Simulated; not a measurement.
Values are calculated unless marked as measured or tabulated.
Problem. These are the eigenvalues of the occupied orbitals of an atom or ion with whole-number occupations (hartree). Level of theory: scalar-relativistic Kohn-Sham, AM05, spin-polarised, spherical densities, point nucleus (a radial shooting solver on a logarithmic mesh with Libxc functionals).

orbital  eigenvalue
1s up     -8088.667
1s down   -8088.666
2s up     -1688.043
2s down   -1688.043
2p up     -1205.304
2p down   -1205.304
3s up     -457.1773
3s down   -457.1771
3p up     -329.6471
3p down   -329.6469
3d up     -263.0320
3d down   -263.0318
4s up     -133.9658
4s down   -133.9655
4p up     -92.96539
4p down   -92.96507
4d up     -67.69384
4d down   -67.69351
4f up     -45.11650
4f down   -45.11618
5s up     -36.75864
5s down   -36.75808
5p up     -22.96714
5p down   -22.96659
5d up     -13.58840
5d down   -13.58771
6s up      -7.72986
6s down    -7.72849
5f up      -5.13520
5f down    -5.13431
6p up      -3.78310
6p down    -3.78186
6d up      -1.14303
6d down    -1.13891
7s up      -0.93542
7s down    -0.92256
7p up      -0.23413
7p down    -0.21416

Which element is it, and in what charge state? The configuration may be excited. Open shells, if any, are filled with parallel spins first.

Solution. Z = 117, tennessine, charge 0: Ts in [Rn] 5f14 6d10 7s2 7p5. The list shows which subshells hold electrons but not how many an open one holds; the 1s level, -8088.7 hartree, gives Z - s = 127.2 by -(Z - s)^2/2, which with screening and relativity narrows Z to a few neighbours, and the depths of the outer levels then fix element, charge and occupations together.

Timing: the calculation behind this took 0.38 s of wall time on one thread (processor not recorded).
